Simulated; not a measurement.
Results of a calculation; reference values are marked as such.
Q: All-electron atom: the polonium ion Po+ in [Hg] 6p3. Code: a radial shooting solver on a logarithmic mesh with Libxc functionals. Model: Dirac Kohn-Sham, PBEsol, spin-unpolarised, spherical densities, finite nucleus; open shells are shared between the two j in proportion to 2j + 1; Fermi nuclear charge, rms radius 5.5628 fm. Some entries of the table are withheld. Estimate them.

| orbital | occ. | eigenvalue (hartree) | <r> (bohr) | <1/r> (bohr^-1) |
|---|---|---|---|---|
| 1s1/2 | 2 | -3418.136 | 0.01555 | 105.1 |
| 2s1/2 | 2 | -616.6691 | 0.06470 | 26.11 |
| 2p1/2 | 2 | -593.1388 | 0.05292 | (1) |
| 2p3/2 | 4 | -502.9269 | 0.06209 | (2) |
| 3s1/2 | 2 | -149.8764 | 0.1682 | 9.565 |
| 3p1/2 | 2 | -139.1506 | 0.1587 | 9.481 |
| 3p3/2 | 4 | -118.8851 | 0.1754 | 8.024 |
| 3d3/2 | 4 | -101.2305 | 0.1521 | 7.926 |
| 3d5/2 | 6 | -96.94903 | 0.1572 | 7.607 |
| 4s1/2 | 2 | -35.07635 | 0.3701 | 4.073 |
| 4p1/2 | 2 | -30.37838 | 0.3705 | (3) |
| 4p3/2 | 4 | -25.34713 | 0.4054 | (4) |
| 4d3/2 | 4 | -17.68515 | 0.4080 | 3.269 |
| 4d5/2 | 6 | -16.74610 | 0.4190 | 3.157 |
| 4f5/2 | 6 | (5) | 0.4261 | 2.836 |
| 5s1/2 | 2 | -6.60363 | 0.8101 | 1.720 |
| 4f7/2 | 8 | (6) | 0.4322 | 2.794 |
| 5p1/2 | 2 | -4.94564 | 0.8591 | (7) |
| 5p3/2 | 4 | -3.94528 | 0.9469 | (8) |
| 5d3/2 | 4 | -1.60477 | 1.151 | 1.145 |
| 5d5/2 | 6 | -1.47772 | 1.191 | 1.103 |
| 6s1/2 | 2 | -0.91647 | 2.018 | (9) |
| 6p1/2 | 1 | -0.55461 | 2.403 | 0.5324 |
| 6p3/2 | 2 | -0.45039 | 2.707 | 0.4665 |
| 7s1/2 | 0 | -0.18604 | 5.262 | 0.2394 |

A: 
(1) 2p1/2 <1/r> (bohr^-1): 26.07
(2) 2p3/2 <1/r> (bohr^-1): 20.52
(3) 4p1/2 <1/r> (bohr^-1): 3.966
(4) 4p3/2 <1/r> (bohr^-1): 3.461
(5) 4f5/2 eigenvalue (hartree): -6.77744
(6) 4f7/2 eigenvalue (hartree): -6.55772
(7) 5p1/2 <1/r> (bohr^-1): 1.601
(8) 5p3/2 <1/r> (bohr^-1): 1.415
(9) 6s1/2 <1/r> (bohr^-1): 0.6415

Timing: the calculation behind this took 0.18 s (wall time) on one thread (processor not recorded).
